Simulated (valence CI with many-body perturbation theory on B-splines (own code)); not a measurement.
No XXXI: M1 decay

Level of theory: valence CI with perturbative core correlation (CI+MBPT): four valence electrons over a frozen Dirac-Fock core [Xe] 4f14, radial functions for each j: 7 s, 7 p, 8 d, 6 f, 4 g, 1 h, with the one-electron correlation potential Σ1 (screened to all orders), the two-electron term Σ2, the three-electron term Σ3, Breit, model QED; selected single and double excitations, second order for the rest, scaled by the run's own slope (own B-spline code, finite nucleus).

No measured spectrum was set against this ion. As an estimate, large intervals hold to a few tenths of a per cent, small ones and those within an open d or f shell to about a per cent. The list stops below the first excitations out of the core.

Lines 1 to 50 of 114 in falling wavelength, among levels below 838300 cm⁻¹, chosen from the decays that carry over 1 % of a level's rate. Wavelengths and rates use the calculated energies. Weak lines are less certain than strong ones. Lines between different terms over intervals too small for the method are left out, as are lines whose strength nearly cancels. The highest levels of a list are the least certain. Branching is blank where the lifetime is uncertain.

Levels are named by their leading jj configuration (3d3/2^4 stands for four electrons in 3d with j = 3/2), which in mixed levels can hold well under half, so a name can repeat and another be missing. Letters in brackets count levels of one name in rising energy.

```csv
λ vac (nm),Upper,Lower,Type,A (s⁻¹),Branch %
1441,(5d3/2^3 5d5/2) J=3,(5d3/2^3 5d5/2) J=2,M1,3.63e+00,23.9
1165,(5d3/2^2 5d5/2^2) J=6,(5d3/2^2 5d5/2^2) J=5,M1,4.32e+00,7.8
874.5,(5d3/2^3 5d5/2) J=3,(5d3/2^3 5d5/2) J=4,M1,1.15e+01,75.8
300.9,(5d3/2^3 5d5/2) J=2,(5d3/2^3 5d5/2) J=1,M1,4.93e+02,64.9
276.7,(5d3/2^2 5d5/2^2) J=2 [d],(5d3/2^2 5d5/2^2) J=2 [c],M1,3.78e+02,4.9
240.0,(5d3/2^2 5d5/2^2) J=2 [b],(5d3/2^2 5d5/2^2) J=2 [a],M1,3.39e+02,1.2
157.9,(5d3/2^2 5d5/2^2) J=2 [d],(5d3/2^2 5d5/2^2) J=2 [b],M1,2.36e+02,3.1
141.2,(5d3/2^2 5d5/2^2) J=4 [c],(5d3/2^2 5d5/2^2) J=4 [a],M1,5.65e+02,
131.8,(5d3/2^2 5d5/2^2) J=2 [d],(5d3/2^2 5d5/2^2) J=1,M1,1.05e+02,1.4
105.4,(5d3/2^2 5d5/2^2) J=2 [d],(5d3/2^2 5d5/2^2) J=3 [a],M1,4.09e+02,5.3
94.42,(5d3/2 5d5/2^3) J=3 [a],(5d3/2^2 5d5/2^2) J=4 [c],M1,2.66e+03,1.2
91.25,(5d3/2 5d5/2^3) J=1 [b],(5d3/2^2 5d5/2^2) J=0 [b],M1,9.44e+03,6.2
90.30,(5d3/2^2 5d5/2^2) J=0 [b],(5d3/2^2 5d5/2^2) J=1,M1,7.01e+03,18.6
90.29,(5d3/2 5d5/2^3) J=2 [a],(5d3/2^2 5d5/2^2) J=2 [d],M1,2.16e+03,1.3
86.47,(5d3/2 5d5/2^3) J=3 [b],(5d3/2^2 5d5/2^2) J=2 [d],M1,3.44e+03,2.7
86.31,(5d3/2 5d5/2^3) J=3 [a],(5d3/2^2 5d5/2^2) J=2 [c],M1,2.17e+03,1.0
77.54,(5d5/2^4) J=4,(5d3/2 5d5/2^3) J=3 [c],M1,3.93e+03,1.4
74.51,(5d3/2^2 5d5/2^2) J=2 [a],(5d3/2^3 5d5/2) J=3,M1,2.30e+03,1.5
70.85,(5d3/2^2 5d5/2^2) J=2 [a],(5d3/2^3 5d5/2) J=2,M1,2.46e+04,15.9
70.50,(5d3/2 5d5/2^3) J=3 [b],(5d3/2^2 5d5/2^2) J=4 [c],M1,1.31e+03,1.0
70.32,(5d3/2^2 5d5/2^2) J=4 [a],(5d3/2^3 5d5/2) J=3,M1,9.55e+03,10.5
69.91,(5d3/2 5d5/2^3) J=3 [a],(5d3/2^2 5d5/2^2) J=2 [b],M1,3.17e+03,1.5
69.30,(5d3/2^2 5d5/2^2) J=3 [a],(5d3/2^3 5d5/2) J=3,M1,5.21e+04,57.9
69.23,(5d3/2 5d5/2^3) J=1 [b],(5d3/2^2 5d5/2^2) J=2 [d],M1,2.67e+04,17.5
68.97,(5d3/2 5d5/2^3) J=3 [a],(5d3/2^2 5d5/2^2) J=4 [b],M1,7.77e+03,3.6
68.54,(5d3/2 5d5/2^3) J=3 [c],(5d3/2^2 5d5/2^2) J=2 [d],M1,9.43e+03,8.7
68.25,(5d3/2 5d5/2^3) J=4 [a],(5d3/2^2 5d5/2^2) J=3 [b],M1,1.98e+03,1.0
68.08,(5d3/2 5d5/2^3) J=2 [a],(5d3/2^2 5d5/2^2) J=2 [c],M1,6.15e+03,3.6
67.49,(5d5/2^4) J=2,(5d3/2 5d5/2^3) J=3 [c],M1,1.34e+04,4.8
66.12,(5d3/2^2 5d5/2^2) J=3 [a],(5d3/2^3 5d5/2) J=2,M1,3.74e+04,41.5
65.88,(5d3/2 5d5/2^3) J=3 [b],(5d3/2^2 5d5/2^2) J=2 [c],M1,2.24e+03,1.8
65.09,(5d3/2^2 5d5/2^2) J=4 [a],(5d3/2^3 5d5/2) J=4,M1,8.09e+04,89.4
65.07,(5d3/2 5d5/2^3) J=1 [a],(5d3/2^2 5d5/2^2) J=2 [b],M1,8.11e+03,3.1
64.88,(5d3/2^3 5d5/2) J=1,(5d3/2^4) J=0,M1,8.93e+04,100.0
64.59,(5d3/2 5d5/2^3) J=2 [b],(5d3/2^2 5d5/2^2) J=2 [d],M1,4.80e+03,4.4
62.81,(5d5/2^4) J=4,(5d3/2 5d5/2^3) J=3 [b],M1,1.24e+04,4.6
62.26,(5d3/2 5d5/2^3) J=5,(5d3/2^2 5d5/2^2) J=4 [b],M1,3.94e+04,36.9
61.73,(5d3/2 5d5/2^3) J=4 [a],(5d3/2^2 5d5/2^2) J=5,M1,8.45e+03,4.4
60.15,(5d3/2 5d5/2^3) J=1 [a],(5d3/2^2 5d5/2^2) J=1,M1,5.06e+04,19.1
60.04,(5d3/2^2 5d5/2^2) J=5,(5d3/2^3 5d5/2) J=4,M1,4.53e+04,99.8
58.74,(5d3/2^2 5d5/2^2) J=1,(5d3/2^3 5d5/2) J=2,M1,8.60e+04,98.7
58.62,(5d3/2^2 5d5/2^2) J=3 [b],(5d3/2^3 5d5/2) J=3,M1,1.27e+04,21.2
58.53,(5d3/2 5d5/2^3) J=5,(5d3/2^2 5d5/2^2) J=6,M1,2.03e+04,19.0
58.11,(5d3/2 5d5/2^3) J=3 [c],(5d3/2^2 5d5/2^2) J=4 [c],M1,4.93e+04,45.5
57.87,(5d3/2 5d5/2^3) J=4 [a],(5d3/2^2 5d5/2^2) J=3 [a],M1,4.52e+04,23.5
57.58,(5d3/2 5d5/2^3) J=6,(5d3/2^2 5d5/2^2) J=6,M1,4.08e+04,45.4
57.49,(5d3/2^2 5d5/2^2) J=4 [b],(5d3/2^3 5d5/2) J=3,M1,1.84e+04,95.4
57.45,(5d3/2 5d5/2^3) J=2 [a],(5d3/2^2 5d5/2^2) J=2 [b],M1,4.40e+04,26.0
57.39,(5d3/2^2 5d5/2^2) J=0 [a],(5d3/2^3 5d5/2) J=1,M1,2.15e+05,100.0
57.35,(5d3/2^2 5d5/2^2) J=2 [a],(5d3/2^3 5d5/2) J=1,M1,1.27e+05,82.5
```

Cost: the calculation behind this took 2.4 min (wall time) on one thread of Intel Xeon at 2.3 GHz. The host was shared, so the time is rough.
